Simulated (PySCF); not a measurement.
# A computed series [M(NH3)3]2+

Computed with PySCF 2.14.0, PBE0, def2-SVP on the ligands, density fitting, scalar-relativistic core potentials, no spin-orbit coupling, vacuum. Each member is relaxed from one template within its symmetry. Distances are means of the shortest metal–ligand contacts, charges and spins Mulliken's; removal energies are rigid, with the ligand's formal charge and no counterpoise, so too large; for an anion taken off a cation in vacuum most of it is the attraction of opposite charges, and multiply charged cations can part far more cheaply with an electron moved from ligand to metal. lcecp potentials hold a fixed number of 4f electrons in the core, out of states, spins and gaps.

```csv
metal,basis on the metal,point group,M–NH3 (Å),charge on M (e),removal of one NH3 (eV),unstable modes (below −25 cm⁻¹)
Sm,lcecp-0-SVP with ECP52,C1,2.680,1.31,2.01,not given
```

**Question.** Order these by the M–NH3 distance, lowest first.
A. Gd, lcecp-0-SVP with ECP54
B. Hg, def2-SVP with ECP60
C. Ra, CRENBL with ECP78
D. Tm, lcecp-0-SVP with ECP59
E. Ce, lcecp-0-SVP with ECP48

**Answer.** B (2.251), D (2.580), A (2.646), E (2.752), C (2.912).

**Question.** What else do they give?

**Answer.** 
```csv
metal,basis on the metal,point group,M–NH3 (Å),charge on M (e),removal of one NH3 (eV),unstable modes (below −25 cm⁻¹)
Ce,lcecp-0-SVP with ECP48,C3h,2.752,1.36,1.90,3 (soft)
Gd,lcecp-0-SVP with ECP54,C3h,2.646,1.30,2.06,3 (soft)
Tm,lcecp-0-SVP with ECP59,C1,2.580,1.23,2.18,not given
Hg,def2-SVP with ECP60,C3h,2.251,0.85,3.05,3 (soft)
Ra,CRENBL with ECP78,C3h,2.912,1.52,1.69,3 (soft)
```

From Ce to Tm the M–NH3 distance shrinks by 0.17 Å, the lanthanide contraction, and the energy to remove one NH3 rises by 0.29 eV.

Members with unstable modes aren't minima as they stand: saddle points kept by symmetry or, where the modes are soft, flat surfaces and noise. Moved off a saddle point of the template and relaxed again: Sm, Tm. One start shape was tried for each, so a minimum needn't be the lowest isomer. Oxidation states forced by the potential, rare, strongly oxidising or of another configuration in reality: [Ce(NH3)3]2+, [Gd(NH3)3]2+.

Timing: 22 timed runs behind this (inputs of 13 atoms) took 1 s to 2.2 min of wall time each (median 24 s), on 2 threads of various Arm Neoverse and Intel Xeon processors. The hosts were shared with other jobs.
